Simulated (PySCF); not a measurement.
BrCl2FGe. Atoms are numbered in the order given.

```xyz
5

F     -0.6560    -1.9366     0.0000
Ge    -0.4065    -0.2271     0.0000
Cl    -1.3394     0.5535     1.7566
Cl    -1.3394     0.5535    -1.7566
Br     1.8415     0.1679     0.0000
```

Geometry optimised at B3LYP-D3(BJ)/def2-SVP.

Level of theory: PySCF with PBE/def2-TZVP.

```
Property                                                                                                        Value
---------------------------------------------------------------------------------------------  ----------------------
total energy                                                                                      -5670.48203 hartree
point group                                                                                                        Cs
highest occupied level                                                                                       -7.98 eV
lowest empty level                                                                                           -3.51 eV
orbital gap                                                                                                   4.47 eV
dipole moment                                                                                                  1.00 D
quadrupole, principal values (traceless, Buckingham form, about the centre of nuclear charge)   -3.82, 0.94, 2.88 D·Å
mean static polarisability                                                                      72.4 bohr³ (10.73 Å³)
polarisability, principal values                                                               56.3, 76.3, 84.7 bohr³
```
